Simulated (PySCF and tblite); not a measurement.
The numbers below are computed, except where a source is named.
5 regioisomers of C9H6OS2:

```
isomer                                                                       SMILES
     A  [CH:1]#[C:2][c:3]1[cH:4][s:5][c:6]2[c:7]([O:8][CH3:9])[cH:10][s:11][c:12]12
     B  [CH:1]#[C:2][c:3]1[cH:4][s:5][c:6]2[cH:7][c:8]([O:9][CH3:10])[s:11][c:12]12
     C  [CH:1]#[C:2][c:3]1[cH:4][c:5]2[s:6][cH:7][c:8]([O:9][CH3:10])[c:11]2[s:12]1
     D  [CH:1]#[C:2][c:3]1[cH:4][c:5]2[s:6][c:7]([O:8][CH3:9])[cH:10][c:11]2[s:12]1
     E  [CH:1]#[C:2][c:3]1[c:4]([O:5][CH3:6])[s:7][c:8]2[cH:9][cH:10][s:11][c:12]12
```

Each isomer is a Boltzmann average at 298.15 K over at most 2 conformers: GFN2-xTB geometries, energies B3LYP/def2-SVP (IEF-PCM, tetrahydrofuran) (D3(BJ) added where defined), GIAO shieldings mPW1PW91/pcSseg-1 (IEF-PCM, tetrahydrofuran), GFN2-xTB thermal terms. Programs: PySCF with density fitting and tblite.

(1) What shifts does each isomer give (ppm)?

Shifts are unscaled: against experiment ¹³C can be off by 15 ppm or more and ¹H by 0.8 ppm.

Results:

(1) 
A: ¹H (against TMS): 7.85 (H4, 1H), 6.32 (H10, 1H), 4.22 (H9, 3H), 3.32 (H1, 1H). ¹³C (against TMS): 158.1 (C7), 148.3 (C12), 146.0 (C4), 138.1 (C6), 118.6 (C3), 106.5 (C10), 91.4 (C1), 81.1 (C2), 59.3 (C9).

B: ¹H (against TMS): 7.59 (H4, 1H), 6.61 (H7, 1H), 4.18 (H10, 3H), 3.26 (H1, 1H). ¹³C (against TMS): 179.3 (C8), 145.2 (C6), 140.1 (C4), 135.5 (C12), 118.1 (C3), 100.4 (C7), 90.5 (C1), 81.9 (C2), 60.8 (C10).

C: ¹H (against TMS): 7.78 (H4, 1H), 6.48 (H7, 1H), 4.22 (H10, 3H), 3.68 (H1, 1H). ¹³C (against TMS): 158.0 (C8), 144.6 (C5), 139.7 (C11), 135.7 (C4), 131.9 (C3), 109.7 (C7), 95.7 (C1), 82.5 (C2), 59.4 (C10).

D: ¹H (against TMS): 7.68 (H4, 1H), 6.57 (H10, 1H), 4.19 (H9, 3H), 3.63 (H1, 1H). ¹³C (against TMS): 182.3 (C7), 148.4 (C11), 135.3 (C4), 132.5 (C5), 125.8 (C3), 100.4 (C10), 94.0 (C1), 82.9 (C2), 60.9 (C9).

E: ¹H (against TMS): 7.46 (H9, 1H), 7.31 (H10, 1H), 4.29 (H6, 3H), 3.44 (H1, 1H). ¹³C (against TMS): 184.8 (C4), 148.3 (C12), 132.2 (C10), 130.1 (C8), 125.8 (C9), 96.0 (C3), 93.3 (C1), 80.0 (C2), 61.4 (C6).

Run time: the run behind this (18 atoms in its input) took 15 min (wall time) on one thread of Arm Neoverse V2, with a peak memory of 1.4 GiB. The host was shared with other jobs, which can slow a run.
